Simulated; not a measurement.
All-electron atom: the platinum ion Pt2+ in [Xe] 4f14 5d8. Method: Dirac Kohn-Sham, BLYP, spin-unpolarised, spherical densities, finite nucleus; open shells are shared between the two j in proportion to 2j + 1; Fermi nuclear charge, rms radius 5.427 fm; computed with a radial shooting solver on a logarithmic mesh with Libxc functionals.

X-ray form factor f0, the Fourier transform of the density (f0(0) = 76):

| sin(theta)/lambda (1/angstrom) | f0 (electrons) |
|---|---|
| 0.05 | 75.227 |
| 0.1 | 73.067 |
| 0.15 | 69.915 |
| 0.2 | 66.232 |
| 0.25 | 62.399 |
| 0.3 | 58.665 |
| 0.4 | 51.932 |
| 0.5 | 46.292 |
| 0.6 | 41.558 |
| 0.8 | 33.918 |
| 1 | 27.928 |
| 1.25 | 22.357 |
| 1.5 | 18.652 |
| 2 | 14.599 |

Timing: the run behind this needed 0.16 s (wall time) on one thread of Arm Neoverse V2. The host was shared, so the time is rough.
